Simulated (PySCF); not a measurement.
Unrelated species, one level of theory. Method used: PySCF, TDDFT B3LYP/def2-SVPD, vertical, gas phase, core orbitals frozen in the response. Geometries: GFN2-xTB; one conformer of each isolated species. Triplets are in the Tamm–Dancoff approximation. 'Strongest' means the level of largest summed f among the lowest 8 singlets; it needn't be the same kind of state in each.

Question: Rank by computed lowest singlet excitation energy, highest first.
A. `CCN[SiH2][SiH2]N`
B. `C=C(C)[Si@H](Cl)CC`
C. `C=C[Si@@H](Cl)CCC`
D. `Cc1ccpc(C)n1`
E. `CPC1=CC=CC=N1`

Answer: B (6.28 eV), C (6.16 eV), A (4.78 eV), E (4.52 eV), D (3.66 eV).

```csv
SMILES,S1 (eV),first f ≥ 0.01 (nm),strongest (eV),HOMO (eV),α (au),S1 mainly
C=C(C)[Si@H](Cl)CC,6.28,186,6.67,-7.50,100.4,H-1→L (82%)
C=C[Si@@H](Cl)CCC,6.16,201,7.11,-7.81,101.5,H-1→L (53%)
CCN[SiH2][SiH2]N,4.78,205,6.45,-6.35,98.3,H→L (97%)
CPc1ccccn1,4.52,274,5.20,-6.40,103.2,H→L (78%)
Cc1ccpc(C)n1,3.66,269,6.08,-6.63,103.9,H→L (98%)
```

H and L stand for HOMO and LUMO.

Mean S1 by what the SMILES shows (count): a double or triple bond but no aromatic ring 6.22 eV (2); an aromatic ring 4.09 eV (2).

- `C=C(C)[Si@H](Cl)CC`: Löwdin shares by element: HOMO carbon 81% or more (atoms not listed hold the other 19%); LUMO carbon 61% or more, silicon 9%, chlorine 6% (atoms not listed hold the other 24%).
- `C=C[Si@@H](Cl)CCC`: Löwdin shares by element: HOMO carbon 61% or more, silicon 10% (atoms not listed hold the other 29%); LUMO carbon 66% or more, silicon 8%, chlorine 5% (atoms not listed hold the other 20%).
- `CCN[SiH2][SiH2]N`: Löwdin shares by element: HOMO nitrogen 54% or more, silicon 11% or more, carbon 9% or more, hydrogen 7% or more (atoms not listed hold the other 19%); LUMO silicon 46%, hydrogen 8% or more, nitrogen 7% or more (atoms not listed hold the other 39%).
- `CPc1ccccn1`: Löwdin shares by element: HOMO phosphorus 46%, carbon 24% or more (atoms not listed hold the other 30%); LUMO carbon 47% or more, nitrogen 22% (atoms not listed hold the other 32%).
- `Cc1ccpc(C)n1`: Löwdin shares by element: HOMO nitrogen 45%, phosphorus 23%, carbon 17% or more (atoms not listed hold the other 16%); LUMO carbon 46% or more, phosphorus 33% (atoms not listed hold the other 21%).

Run times: 5 timed runs behind this (TDDFT B3LYP/def2-SVPD; inputs of 16 to 18 atoms) needed 62 s to 1.8 min of wall time each (median 1.7 min), on one thread of various Arm Neoverse and Intel Xeon processors (where recorded). Some hosts were shared, so the times are rough.
